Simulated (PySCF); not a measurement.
## Nd(CH3)3: from a saddle point downhill

PySCF 2.14.0, RKS PBE, Nd lcecp-1-SVP with ECP49, C def2-SVP, H def2-SVP; non-relativistic Hamiltonian with scalar-relativistic core potentials where named; density fitting; no spin-orbit coupling. Relaxed within the symmetry of its start, the geometry (C3h) is

```xyz
13

Nd    0.0000    0.0000    0.0000
C     2.4516   -0.0276    0.0000
H     2.8678    0.5162   -0.8843
H     2.8678    0.5162    0.8843
H     2.9348   -1.0328    0.0000
C    -1.2019    2.1369    0.0000
H    -1.8810    2.2255   -0.8843
H    -1.8810    2.2255    0.8843
H    -0.5730    3.0580    0.0000
C    -1.2497   -2.1094    0.0000
H    -0.9869   -2.7417   -0.8843
H    -0.9869   -2.7417    0.8843
H    -2.3618   -2.0252    0.0000
```

and its lowest harmonic modes are -119, -56, -56, -46, 96, 96 cm⁻¹ (negative: unstable). It was moved along the lowest mode and relaxed again, within the group C3 that the move left.

**Question.** Where does it end, and how much lower?

**Answer.** In C3, 0.274 eV lower, after 22 steps:
```xyz
13

Nd    0.0000    0.0000   -1.0028
C     2.1927    0.0021    0.0226
H     3.0212    0.2503   -0.6828
H     2.2363    0.7542    0.8440
H     2.4346   -0.9876    0.4741
C    -1.0982    1.8979    0.0226
H    -1.7274    2.4913   -0.6828
H    -1.7713    1.5597    0.8440
H    -0.3620    2.6023    0.4741
C    -1.0946   -1.9000    0.0226
H    -1.2938   -2.7416   -0.6828
H    -0.4651   -2.3138    0.8440
H    -2.0726   -1.6147    0.4741
```

**Question.** How do the contacts change?

**Answer.** 
| contact | saddle (Å) | end (Å) |
| --- | --- | --- |
| Nd1–C2 (CH3) | 2.452 | 2.421 |
| Nd1–C6 (CH3) | 2.452 | 2.421 |
| Nd1–C10 (CH3) | 2.452 | 2.421 |


**Question.** Is the end a minimum?

**Answer.** Yes; lowest modes 44, 52, 52, 93, 108, 108 cm⁻¹.

An lcecp potential fixes the number of 4f electrons, so in runs with it no electron can move into or out of that shell.

State: singlet in the valence, with the 4f electrons in the core potential.

Cost: 4 timed runs behind this (inputs of 13 atoms) took 47 s to 2.4 min of wall time each, on 2 threads of Arm Neoverse V2. The hosts were shared with other jobs.
